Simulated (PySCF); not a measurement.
**How methods differ on the ionisation energy of Sg⁹⁴⁺**

Sg⁹⁴⁺ [Ne] 3s2 (1S) → Sg⁹⁵⁺ [Ne] 3s1 (2S), as a difference of total energies. Calculation: PySCF 2.14, in an even-tempered Gaussian basis (16 s from 41 bohr⁻², ratio 2.5; 13 p from 53 bohr⁻², ratio 2.5; 4 d from 190 bohr⁻², ratio 2.7; 4 f from 280 bohr⁻², ratio 2.7); the spin-free X2C one-electron Hamiltonian (Gaussian nucleus). Correlated levels: outer shells: 1s2 frozen; virtual orbitals above 40 to 60 times the deepest correlated orbital energy dropped. The calculations carry no spin-orbit coupling.

| method | ionisation energy (eV) |
| --- | --- |
| UHF | 17339.8 |
| LDA | 17345.8 |
| PBE | 17357.3 |
| PBE0 | 17353.2 |
| r2SCAN | 17340.3 |
| TPSSh | 17350.2 |
| TPSS | 17351.2 |
| MP2 (outer shells) | 17342.6 |
| SCS-MP2 (outer shells) | 17342.8 |

Task: How much does correlation contribute at MP2 (outer shells)?

Result: 17342.6 − (17339.8) = 2.8 eV, measured against UHF.

Breit and QED terms and the two-electron picture change are absent.

For comparison: 17300 ± 400 eV (theoretical estimate listed by NIST; NIST Atomic Spectra Database, ionization energies).
